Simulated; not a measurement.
Species: Pa I. Configuration: [Rn] 5f2 6d1 7p2 (not the ground configuration). Calculated with a radial shooting solver on a logarithmic mesh with Libxc functionals: scalar-relativistic Kohn-Sham, SCAN, spin-polarised, spherical densities, finite nucleus; open shells are filled with parallel spins first (spin-orbit coupling, left out, can overturn this in heavy ions); meta-GGA in the generalised Kohn-Sham scheme; Fermi nuclear charge, rms radius 5.6995 fm.

Local quantities along the radius. ELF = 1/(1 + alpha^2) is the electron localisation function; alpha = (tau - tau_W)/tau_unif compares the Pauli kinetic energy density with that of the uniform gas (summed over spins). tau is taken from the large components.

r (bohr)    ELF    alpha
0.001473  0.999  0.02573
0.001743  0.999  0.02861
0.002062  0.999  0.03233
0.002419  0.999  0.03697
0.002862  0.998  0.04346
0.003359  0.997  0.05188
0.003973  0.996  0.06422
0.004662  0.993  0.08106
0.005515  0.989   0.1072
0.006524  0.979   0.1474
0.007656  0.959   0.2073
0.009057  0.913   0.3081
0.01063   0.824   0.4615
0.01257   0.667   0.7071
0.01475   0.491    1.018
0.01745   0.365    1.320
0.02065   0.338    1.399
0.02423   0.406    1.210
0.02866   0.547   0.9091
0.03363   0.677   0.6912
0.03979   0.742   0.5901
0.04669   0.722   0.6203
0.05523   0.601   0.8149
0.06534   0.423    1.168
0.07667   0.350    1.363
0.0907    0.440    1.128
0.1064    0.612   0.7967
0.1259    0.707   0.6443
0.1478    0.650   0.7333
0.1748    0.426    1.160
0.2068    0.302    1.519
0.2426    0.441    1.126
0.287     0.663   0.7127
0.3368    0.717   0.6277
0.3984    0.608   0.8036
0.4676    0.389    1.254
0.5531    0.325    1.442
0.6543    0.512   0.9769
0.7678    0.658   0.7216
0.9083    0.580   0.8508
1.066     0.416    1.185
1.261     0.373    1.296
1.48      0.474    1.053
1.75      0.624   0.7765
2.07      0.598   0.8207
2.43      0.426    1.162
2.874     0.168    2.225
3.373     0.107    2.894
3.99      0.219    1.888
4.682     0.419    1.179
5.539     0.546   0.9110
6.552     0.548   0.9078
7.689     0.439    1.130
9.096     0.237    1.792
10.67     0.074    3.536
12.63     0.012    9.107
14.82     0.001    28.50

On this mesh the ELF has minima near r = 0.021, 0.077, 0.21, 0.55, 1.3, 3.4 bohr, which separate the shells, and maxima near 0.040 (0.74), 0.13 (0.71), 0.34 (0.72), 0.77 (0.66), 1.8 (0.62), 6.6 (0.55).

Timing: the run behind this took 0.47 s of wall time on one thread (processor not recorded).
